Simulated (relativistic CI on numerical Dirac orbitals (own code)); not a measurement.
Ds92+: sensitivity of the levels to the model

Base calculation: Dirac-Coulomb-Breit CI, separate exchange-only KLI orbitals for each configuration, a model potential for QED, unscaled Slater integrals.

Configuration list (outside the closed core [Ne]): 3s2 3p6, 3s2 3p5 3d, 3s 3p6 3d, 3s2 3p5 4s, 3s2 3p5 4p, 3s2 3p5 4d, 3s2 3p5 4f, 3s 3p6 4s, 3p6 3d2, 3p5 3d3, 3p5 3d2 4s, 3p5 3d2 4p, 3p5 3d2 4d, 3p5 3d2 4f, 3p6 3d 4s, 3p5 3d 4s2, 3p5 3d 4s 4p, 3p5 3d 4s 4d, 3p5 3d 4s 4f. Double excitations out of closed p, d and f shells are left out; levels of such configurations are missing from the list, as are those of other unlisted configurations, and high levels can miss mixing partners.

Variants: (1) valence Slater integrals scaled by 0.9; (2) Breit term removed; (3) one mean potential for all configurations. Shifts of the energy above 3s2 3p6 1S_0, in eV, for the lowest level and the first level of each name with at least 55 % of one term (blank where a level changes its place among those of its configuration and J or its character, or is not in the variant):

| Level | Base | Δ(1) | Δ(2) | Δ(3) |
| --- | --- | --- | --- | --- |
| 3s2 3p6 1S_0 | 0.00 | 0.00 | 0.00 | 0.00 |
| 3s2 3p5 3d 3P°_0 | 402.52 | +3.58 | +1.69 | -1.01 |
| 3s2 3p5 3d 3P°_1 | 423.57 | +1.46 | +3.74 | -1.02 |
| 3s2 3p5 3d 3F°_4 | 899.40 | +1.32 | +14.95 | -1.01 |
| 3s2 3p5 3d 3D°_3 | 927.70 | -1.29 | +12.66 | -1.02 |
| 3s2 3p5 3d 1P°_1 | 976.32 | -6.12 | +12.08 | -1.02 |
| 3s2 3p5 3d 3F°_2 | 3054.06 | +1.66 | +31.68 | -1.01 |
| 3s 3p6 3d 3D_1 | 3471.43 | +1.04 | +10.48 | -0.86 |
| 3s 3p6 3d 3D_2 | 3484.59 | -0.37 | +12.10 | -0.86 |
| 3s 3p6 3d 3D_3 | 3957.78 | +1.07 | +20.61 | -0.87 |
| 3s 3p6 3d 1D_2 | 3983.69 | -1.43 | +19.08 | -0.87 |
| 3s2 3p5 4s 3P°_2 | 5543.54 | +0.24 | +11.56 | -2.95 |
| 3s2 3p5 4s 1P°_1 | 5550.93 | -0.52 | +11.76 | -2.92 |
| 3s2 3p5 4p 1P_1 | 6731.91 | +0.38 | +14.31 | -2.63 |

At this charge energies of transitions that change n are usually good to better than 1 %, and those within a shell (Δn = 0) to a few per cent.

Ionisation energy from the two ground configurations alone: base 14847.3 eV; Breit term removed 14871.4 eV. The NIST ASD value (theoretical) is 14800 eV.

LS names give the leading component of a level, which can be under half, so a name can repeat, a term be missing and a line seem to break the LS rules.

Time and hardware: 4 timed runs behind this needed 0.73 to 1.4 s of wall time each, on one thread of Arm Neoverse V2. The hosts were shared with other jobs.
